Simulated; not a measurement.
Born–Oppenheimer molecular dynamics of Cl2H5MgNO (10 atoms, charge 0, multiplicity 1). It starts from a rough guess of a transition structure, not a stationary point.

These are results of UKS PBE-D4/6-31G, not measurements.

```
ensemble                      : NVE (velocity Verlet)
time step                     : 0.5 fs
steps asked                   : 150
starting velocities drawn for : 600 K
seed                          : 939310
```

Frames 0.5 fs apart, positions in Å.

Velocities at 50 fs (Å/ps):

```
Mg 0.61 -5.47 -24.52
Cl -3.78 -1.12 2.68
Cl 3.13 -0.30 7.68
H 11.38 35.51 -15.80
O 1.56 4.62 5.30
H -58.65 23.38 38.47
N 3.60 2.84 7.85
H 4.97 28.53 -21.53
H 1.79 -13.81 13.92
H -26.57 -4.90 18.53
```

```xyz
10
Properties=species:S:1:pos:R:3 time_fs=50 energy_less_start_eV=-0.958 T=1530
Mg -1.033 -1.092 -1.004
Cl 1.010 -1.366 -1.637
Cl -3.176 -1.188 -2.183
H -0.195 0.520 0.844
O -1.162 -0.015 0.614
H 1.618 0.090 -0.209
N 1.119 0.789 0.699
H -1.968 0.561 0.378
H 1.800 0.696 1.506
H 1.210 1.710 0.426
10
Properties=species:S:1:pos:R:3 time_fs=50.5 energy_less_start_eV=-1.071 T=1639
Mg -1.033 -1.095 -1.016
Cl 1.008 -1.367 -1.636
Cl -3.175 -1.188 -2.180
H -0.188 0.537 0.836
O -1.162 -0.012 0.617
H 1.586 0.104 -0.187
N 1.121 0.790 0.703
H -1.964 0.575 0.368
H 1.800 0.689 1.512
H 1.197 1.712 0.434
10
Properties=species:S:1:pos:R:3 time_fs=51 energy_less_start_eV=-1.236 T=1795
Mg -1.033 -1.097 -1.029
Cl 1.006 -1.367 -1.634
Cl -3.173 -1.188 -2.176
H -0.180 0.553 0.828
O -1.161 -0.010 0.619
H 1.550 0.122 -0.158
N 1.124 0.790 0.707
H -1.958 0.587 0.361
H 1.797 0.681 1.517
H 1.185 1.721 0.438
10
Properties=species:S:1:pos:R:3 time_fs=51.5 energy_less_start_eV=-1.413 T=1963
Mg -1.034 -1.100 -1.041
Cl 1.005 -1.368 -1.633
Cl -3.171 -1.188 -2.172
H -0.171 0.566 0.820
O -1.161 -0.007 0.621
H 1.510 0.145 -0.124
N 1.127 0.790 0.710
H -1.950 0.597 0.356
H 1.792 0.672 1.520
H 1.173 1.738 0.441
10
Properties=species:S:1:pos:R:3 time_fs=52 energy_less_start_eV=-1.540 T=2080
Mg -1.034 -1.103 -1.053
Cl 1.003 -1.369 -1.632
Cl -3.170 -1.188 -2.168
H -0.162 0.577 0.813
O -1.161 -0.004 0.623
H 1.468 0.170 -0.086
N 1.130 0.789 0.714
H -1.940 0.606 0.353
H 1.784 0.664 1.522
H 1.163 1.759 0.441
10
Properties=species:S:1:pos:R:3 time_fs=52.5 energy_less_start_eV=-1.546 T=2083
Mg -1.035 -1.106 -1.065
Cl 1.002 -1.369 -1.631
Cl -3.168 -1.188 -2.164
H -0.151 0.586 0.806
O -1.162 -0.001 0.625
H 1.425 0.196 -0.047
N 1.133 0.789 0.718
H -1.928 0.612 0.353
H 1.775 0.655 1.523
H 1.153 1.783 0.440
10
Properties=species:S:1:pos:R:3 time_fs=53 energy_less_start_eV=-1.392 T=1935
Mg -1.037 -1.108 -1.077
Cl 1.001 -1.370 -1.630
Cl -3.166 -1.188 -2.160
H -0.141 0.591 0.800
O -1.163 0.002 0.627
H 1.382 0.221 -0.010
N 1.137 0.788 0.722
H -1.915 0.617 0.355
H 1.764 0.647 1.524
H 1.145 1.806 0.439
10
Properties=species:S:1:pos:R:3 time_fs=53.5 energy_less_start_eV=-1.119 T=1680
Mg -1.038 -1.111 -1.090
Cl 1.000 -1.371 -1.629
Cl -3.164 -1.189 -2.156
H -0.131 0.594 0.795
O -1.163 0.005 0.628
H 1.343 0.240 0.020
N 1.141 0.789 0.726
H -1.901 0.621 0.358
H 1.752 0.638 1.524
H 1.138 1.827 0.438
10
Properties=species:S:1:pos:R:3 time_fs=54 energy_less_start_eV=-0.879 T=1459
Mg -1.040 -1.114 -1.101
Cl 0.999 -1.371 -1.628
Cl -3.162 -1.189 -2.152
H -0.121 0.594 0.792
O -1.164 0.008 0.629
H 1.308 0.250 0.037
N 1.144 0.790 0.731
H -1.887 0.624 0.364
H 1.740 0.629 1.526
H 1.132 1.844 0.439
10
Properties=species:S:1:pos:R:3 time_fs=54.5 energy_less_start_eV=-0.832 T=1413
Mg -1.042 -1.116 -1.113
Cl 0.999 -1.372 -1.627
Cl -3.160 -1.189 -2.148
H -0.112 0.592 0.790
O -1.165 0.012 0.630
H 1.279 0.247 0.038
N 1.147 0.793 0.737
H -1.874 0.628 0.370
H 1.729 0.620 1.529
H 1.128 1.855 0.441
10
Properties=species:S:1:pos:R:3 time_fs=55 energy_less_start_eV=-0.971 T=1538
Mg -1.045 -1.119 -1.125
Cl 0.998 -1.373 -1.626
Cl -3.158 -1.189 -2.143
H -0.103 0.587 0.791
O -1.166 0.015 0.631
H 1.254 0.232 0.023
N 1.149 0.798 0.744
H -1.864 0.632 0.377
H 1.718 0.610 1.534
H 1.125 1.861 0.444
10
Properties=species:S:1:pos:R:3 time_fs=55.5 energy_less_start_eV=-1.154 T=1708
Mg -1.048 -1.122 -1.137
Cl 0.998 -1.374 -1.625
Cl -3.156 -1.189 -2.139
H -0.097 0.579 0.793
O -1.167 0.018 0.631
H 1.234 0.207 -0.005
N 1.151 0.803 0.751
H -1.856 0.638 0.385
H 1.710 0.601 1.542
H 1.125 1.860 0.450
```

Of the whole run (75 fs, mean temperature of the second half 1515 K): The conserved energy stayed within 1.4 meV per atom of its start (net change -0.89 meV per atom), so the integration is sound. The kinetic energy rose, since the run started high on the potential surface and went downhill. It ends in pieces (Cl2H2MgO + H3N), so much of that is their flight and rotation, not heat. A run of 0.075 ps of so small a system gives no equilibrium averages. The orbitals were unrestricted but ended closed-shell. Limits of this set-up: no polarisation functions.

Run time: 15 min on 1 thread of Arm Neoverse V1, with other jobs on the host, peak memory 0.15 GiB.
